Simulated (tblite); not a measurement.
Species: C4H12OSi2.
Atom-mapped SMILES: `[CH3:1][CH2:2][Si@@H:3]1[CH2:4][CH2:5][SiH2:6][O:7]1` (hydrogens: H8, H9, H10 on C1; H11, H12 on C2; H13 on Si3; H14, H15 on C4; H16, H17 on C5; H18, H19 on Si6)

Geometry (GFN2-xTB, Å), atoms numbered from 1 in this order:
```xyz
19
C4H12OSi2 angstrom
C      2.8823    0.0797   -0.3005
C      1.8317    0.1224    0.8011
Si     0.2037   -0.6729    0.2564
C     -0.7367    0.2497   -1.1258
C     -2.2341    0.1440   -0.7984
Si    -2.4059    0.0386    1.0986
O     -0.9089   -0.5183    1.4556
H      2.5406    0.6228   -1.1784
H      3.0790   -0.9476   -0.5974
H      3.8191    0.5234    0.0329
H      1.6725    1.1573    1.1082
H      2.2125   -0.4038    1.6765
H      0.3333   -2.1107   -0.0032
H     -0.4452    1.3026   -1.1229
H     -0.5348   -0.1228   -2.1298
H     -2.7910    0.9631   -1.2533
H     -2.6280   -0.7754   -1.2360
H     -2.5511    1.3334    1.7577
H     -3.3489   -0.9762    1.5513
```

Calculated harmonic vibrations of the isolated species, GFN2-xTB (tblite), most abundant isotopes, no scaling. The method is semi-empirical: single wavenumbers can be off by several per cent or more. Modes of hydrogen on silicon can be 10 to 20 % off. One conformer, not necessarily the lowest.

Harmonic wavenumbers (cm⁻¹): 49.9, 75.8, 109.8, 141.0, 207.0, 252.8, 263.3, 361.3, 397.2, 481.8, 577.9, 592.5, 636.4, 653.9, 676.6, 694.0, 732.1, 763.7, 766.8, 782.5, 802.2, 818.6, 927.2, 976.0, 1021.1, 1042.6, 1060.8, 1084.3, 1136.2, 1234.8, 1261.7, 1276.2, 1289.3, 1419.9, 1477.9, 1481.3, 1494.0, 1513.3, 1516.1, 2231.8, 2276.5, 2304.8, 2953.1, 2967.5, 2972.6, 2984.5, 2991.5, 2994.3, 3013.8, 3031.3, 3039.5.

A = 3815, B = 1090, C = 930.7 MHz; mass 132.043 u (most abundant isotopes); point group C1, symmetry number 1.

**Question.** Zero-point energy?

**Answer.** Half the sum of the wavenumbers: 32906 cm⁻¹ = 94.08 kcal/mol.

**Question.** What is S at 500 K and 1 bar for an ideal gas of classical rigid rotors and harmonic oscillators?

**Answer.** Translation 43.14, rotation 30.35, vibration 48.29: S = 121.8 cal/(mol K).

**Question.** And Cp and H(500 K) − H(0)?

**Answer.** Cp = 57.55 cal/(mol K), of which vibrations give 49.60 (their classical limit is 51 R = 101.3); H(500 K) − H(0) = 16.65 kcal/mol without the zero-point energy, 12.67 from vibrations.

**Question.** Which modes carry the vibrational entropy at 500 K?

**Answer.** 49.9 cm⁻¹: 5.85; 75.8 cm⁻¹: 5.02; 109.8 cm⁻¹: 4.29; 141.0 cm⁻¹: 3.79; 207.0 cm⁻¹: 3.05; 252.8 cm⁻¹: 2.66 cal/(mol K); the other 45 give 23.64 together.

**Question.** How do the functions run with temperature in this model?

**Answer.** 
| T (K) | S (cal/(mol K)) | Cp (cal/(mol K)) | H − H(0) (kcal/mol) | G − H(0) (kcal/mol) | ln q(vib) |
| --- | --- | --- | --- | --- | --- |
| 100 | 68.5 | 17.8 | 1.26 | -5.59 | 1.56 |
| 200 | 83.8 | 27.9 | 3.53 | -13.23 | 3.98 |
| 300 | 97.2 | 39.0 | 6.88 | -22.29 | 6.45 |
| 800 | 153.0 | 75.0 | 36.76 | -85.62 | 18.99 |
| 1000 | 170.6 | 82.6 | 52.55 | -118.01 | 23.63 |

q(vib) and H(0) count from the zero-point level.

Hindered rotation and anharmonicity are outside this model. Other conformers, if any are populated, would add a mixing term that is left out. The structure is chiral; the term R ln 2 for an equal mix with its mirror image is left out.

Hardware: one thread, Arm Neoverse N1 (aarch64), no GPU, shared host with 64 logical CPUs at a one-minute load of 59. Cost: 1.3 s of wall time. The figure is for the frequency step alone.
